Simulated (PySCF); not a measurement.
BClH₄S, neutral, multiplicity 1. Atoms are numbered in the order given.

```xyz
7

B      0.9419     0.1615     0.0000
H      1.5662     0.0364     1.0189
H      1.5662     0.0364    -1.0189
Cl    -0.2365     1.5552     0.0000
S     -0.1134    -1.5474     0.0000
H     -1.0039    -1.2800    -0.9735
H     -1.0039    -1.2800     0.9735
```
Charge 0, spin multiplicity 1.

Coordinates come from a PBE0-D3(BJ)/def2-TZVP optimisation.

Vertical ionisation energy (IE) and electron affinity (EA) in eV. Rows of orbital energies are one-electron estimates. Where ΔSCF, EOM or ADC give a negative EA the extra electron is unbound and the value depends on the basis.

```tsv
level	IE	EA
−ε(HOMO), −ε(LUMO), PBE/def2-TZVPD (PySCF)	6.41	1.67
ADC(2)/aug-cc-pVDZ (PySCF)	?	?
```

Fill in the missing entries. (An estimate is asked for; the answer gives what the named calculation found.)


- ADC(2)/aug-cc-pVDZ (PySCF), IE: 9.77
- ADC(2)/aug-cc-pVDZ (PySCF), EA: -0.26

Beyond the first one, list the lowest photoelectron lines from ADC(2)/aug-cc-pVDZ (PySCF) with their pole strengths (two spins summed). (Estimate from the structure and the level; the computed values follow.)

9.99 eV (1.81), 11.91 eV (1.80), 12.50 eV (1.80), 12.59 eV (1.80), 14.29 eV (1.80).
